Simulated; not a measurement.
Abridged output of a molecular run:

```
Functional definition: HF
1121 factors; integrals over basis functions are off by at most 1.4e-3 eV
mean field evaluation 1: about -20515.7779 eV, gradient 3.3e1 eV
mean field evaluation 2: about -20516.0410 eV, gradient 3.3e1 eV
mean field evaluation 4: about -20518.4868 eV, gradient 3.6e0 eV
mean field evaluation 8: about -20518.5501 eV, gradient 3.6e-1 eV
mean field evaluation 16: about -20518.5517 eV, gradient 1.6e-6 eV
mean field -20518.55168431 eV, -754.0428664245 hartree, gradient 1.6e-6 eV, S^2 0.000000; 0 other end points of the search recorded, 0 dependent functions left out
12 core orbitals not correlated: weight in the atoms' cores, before any rotation towards them, 1.000 or more for the frozen orbitals, at most 0.000 for the correlated occupied ones
reference -20518.55168431 eV, -754.0428664245 hartree; 11, 11 occupied and 165, 165 virtual orbitals, 1121 factors
second order -17.50159987 eV of doubles, -0.00000000 eV of singles
cycle   1  -17.63421453 eV  change   -1.3e-1 eV  update   1.2e-1
cycle   2  -18.17797599 eV  change   -5.4e-1 eV  update   3.8e-2
cycle   3  -18.32695133 eV  change   -1.5e-1 eV  update   2.2e-2
cycle   4  -18.30852608 eV  change    1.8e-2 eV  update   6.9e-3
cycle   5  -18.30631469 eV  change    2.2e-3 eV  update   3.2e-3
cycle   6  -18.30732785 eV  change   -1.0e-3 eV  update   1.1e-3
cycle   7  -18.30665374 eV  change    6.7e-4 eV  update   4.2e-4
cycle   8  -18.30665783 eV  change   -4.1e-6 eV  update   2.2e-4
cycle   9  -18.30676693 eV  change   -1.1e-4 eV  update   8.3e-5
cycle  10  -18.30672693 eV  change    4.0e-5 eV  update   3.9e-5
cycle  11  -18.30673744 eV  change   -1.1e-5 eV  update   1.3e-5
perturbative correction -0.86897492 eV, -0.0319342392 hartree
Total energy: -20537.72739667 eV, -754.7475608559 hartree
```

Its atoms:

Cartesian coordinates in Å:
```
O -0.048 -1.103 0.227
C -1.068 -0.625 -0.344
S -1.121 1.009 -0.737
Al 0.954 0.504 0.319
H -1.902 -1.297 -0.571
H 1.024 1.039 1.804
H 2.161 0.473 -0.699
```

(1) Which basis set was used?
A. def2-SVPD
B. def2-TZVPP
C. def2-TZVPPD
D. def2-QZVPP

(2) Write the keys of the input that set method, charge and spin (a neutral closed shell needs none for the last two).

## Answers

(1) B. It gives 188 functions.

(2) 
```yaml
correlation: {method: ccsd_t}
```

Wall times of runs on this molecule (7 atoms): CCSD(T)/def2-SVP single point, 1 s; CCSD(T)/def2-TZVPP single point, 15 s. They ran on 2 threads of Intel Xeon 6975P-C. The hosts were shared, so the times are rough. The program was a development build.
